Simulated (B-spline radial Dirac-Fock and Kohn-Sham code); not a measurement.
# Ionisation of each subshell: Bk⁸⁺

System: berkelium as Bk⁸⁺, configuration [Xe] 4f14 5d10 5f6 6s2 6p3; nuclear rms radius 5.8153 fm (A = 247).

Model: Dirac-Fock energy differences between relaxed states, corrected for Breit and QED terms. Program: a radial B-spline solver. No correlation. Energies are counted from the vacuum level. Subshells whose hole state is unreliable or did not converge are left out.

All terms are in eV, carry their sign (relaxation lowers the binding energy) and add up to the binding energy; ⟨r⟩ is the mean radius of the orbital in the initial state.

```csv
subshell,−ε (Koopmans),relaxation,Breit,self-energy,vacuum polarisation,binding energy,⟨r⟩ (bohr)
K (1s),132672.9,-106.89,-578.35,-424.88,115.01,131677.8,0.013
L1 (2s),25584.5,-62.88,-73.84,-72.11,19.00,25394.7,0.052
L2 (2p1/2),24695.7,-69.21,-122.35,-8.31,2.71,24498.6,0.042
L3 (2p3/2),19694.3,-61.91,-62.43,-6.71,-0.55,19562.7,0.053
M1 (3s),6744.6,-34.77,-14.95,-16.95,4.49,6682.4,0.136
M2 (3p1/2),6339.3,-36.60,-25.15,-2.40,0.71,6275.8,0.127
M3 (3p3/2),5159.9,-32.56,-11.97,-1.82,-0.17,5113.4,0.147
M4 (3d3/2),4530.1,-36.48,-10.87,1.03,-0.20,4483.5,0.126
M5 (3d5/2),4300.0,-35.21,-7.21,0.46,-0.18,4257.9,0.132
N1 (4s),1905.0,-15.31,-3.56,-4.60,1.23,1882.7,0.293
N2 (4p1/2),1717.9,-15.68,-6.09,-0.56,0.18,1695.7,0.291
N3 (4p3/2),1398.4,-13.51,-2.48,-0.41,-0.06,1381.9,0.327
N4 (4d3/2),1102.6,-13.90,-1.91,0.32,-0.06,1087.0,0.322
N5 (4d5/2),1044.6,-13.31,-1.01,0.17,-0.06,1030.4,0.333
N6 (4f5/2),654.4,-14.38,-0.13,0.29,-0.05,640.1,0.318
N7 (4f7/2),638.8,-14.07,0.27,0.23,-0.05,625.2,0.323
O1 (5s),537.4,-5.20,-0.84,-1.18,0.32,530.5,0.605
O3 (5p3/2),379.0,-4.01,-0.49,-0.07,-0.02,374.4,0.700
O4 (5d3/2),261.1,-3.40,-0.28,0.09,-0.02,257.4,0.766
O5 (5d5/2),248.7,-3.14,-0.09,0.06,-0.02,245.5,0.792
"O6,7 (5f)",121.0,-1.77,0.10,0.05,-0.01,119.4,1.026
P1 (6s),167.6,-0.80,-0.20,-0.29,0.08,166.4,1.255
"P2,3 (6p)",130.6,-0.51,-0.17,-0.01,0.00,129.9,1.504
```

For the deepest level, K (1s), the Breit terms make up -0.439 % of the binding energy, QED -0.235 % and orbital relaxation -0.081 %.

Spin-orbit splittings: 2p 4935.9 eV, 3p 1162.4 eV, 3d 225.7 eV, 4p 313.8 eV, 4d 56.62 eV, 4f 14.89 eV, 5d 11.94 eV.

Going to the tabulated ground configuration of the next ion removes an electron from P2,3 (6p), computed at 129.9 eV. NIST lists 130 ± 6 eV as the ionisation energy of this species (theoretical), +0.12 eV from the computed value, within the stated uncertainty.
